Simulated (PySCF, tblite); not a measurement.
Isomers of C4H8FO2 (doublet state), one GFN2-xTB conformer each. Single-point energies are computed at B3LYP/pcH-1 (PySCF, gas phase, no added dispersion term), electronic only. GFN2-xTB treats the open shell by occupation alone, and not every SCF solution was tested for stability.

Question: Rank them by B3LYP/pcH-1 energy, lowest first (kJ/mol).
A. `[CH3:1][CH:2][O:3][C@@H:4]([F:5])[O:6][CH3:7]` (doublet state) with C1–C2–O3–C4 -168°, C2–O3–C4–F5 68°, O3–C4–O6–C7 70°
B. `[CH3:1][O:2][CH:3][C@@H:4]([F:5])[O:6][CH3:7]` (doublet state) with C1–O2–C3–C4 -174°, O2–C3–C4–F5 98°, C3–C4–O6–C7 174°
C. `[CH2:1][CH2:2][O:3][C@H:4]([F:5])[O:6][CH3:7]` (doublet state) with H–C1–C2–O3 -168° and 17°, C1–C2–O3–C4 54°, C2–O3–C4–F5 -93°, O3–C4–O6–C7 -179°
D. `[CH3:1][O:2][C:3]([CH2:4][F:5])[O:6][CH3:7]` (doublet state) with C1–O2–C3–C4 -49°, O2–C3–C4–F5 88°, O2–C3–O6–C7 -17°

Answer: A (0.0), C (32.6), B (34.3), D (49.7).

Neighbours under 21 kJ/mol apart ([CH2]CO[C@H](F)OC and CO[CH][C@@H](F)OC; CO[CH][C@@H](F)OC and CO[C](CF)OC) can change places with a better method, another conformer or zero-point energy. GFN2-xTB itself gives, in the same order: 0.0, 38.7, 19.4, 9.1. Both levels put the same isomer lowest; measured from each level's own lowest isomer, the values differ by up to 40.6 kJ/mol (CO[C](CF)OC: 9.1 against 49.7).

Q: What happens when harmonic zero-point energies from GFN2-xTB frequencies are added?

A: 
```
           SMILES  ZPE (kJ/mol)  electronic (kJ/mol)  with ZPE (kJ/mol)
C[CH]O[C@@H](F)OC         301.7                  0.0                0.0
[CH2]CO[C@H](F)OC         298.3                 32.6               29.1
CO[CH][C@@H](F)OC         300.8                 34.3               33.5
      CO[C](CF)OC         303.1                 49.7               51.1
```

The zero-point energies span 4.8 kJ/mol. The order is unchanged.

Q: As an exercise, what shares would exp(−E/RT) give at 1000 K from these electronic energies alone (no entropy, no degeneracies)?

A: RT = 8.314 kJ/mol: C[CH]O[C@@H](F)OC 96.3 %, [CH2]CO[C@H](F)OC 1.9 %, CO[CH][C@@H](F)OC 1.5 %, CO[C](CF)OC 0.2 %.

Wall time of the runs with 15 atoms in the input: PySCF (4 runs), 47 to 77 s each. They ran on one thread of various Arm Neoverse processors. Each time covers all that its run computed. The hosts were shared with other jobs, which can slow a run.
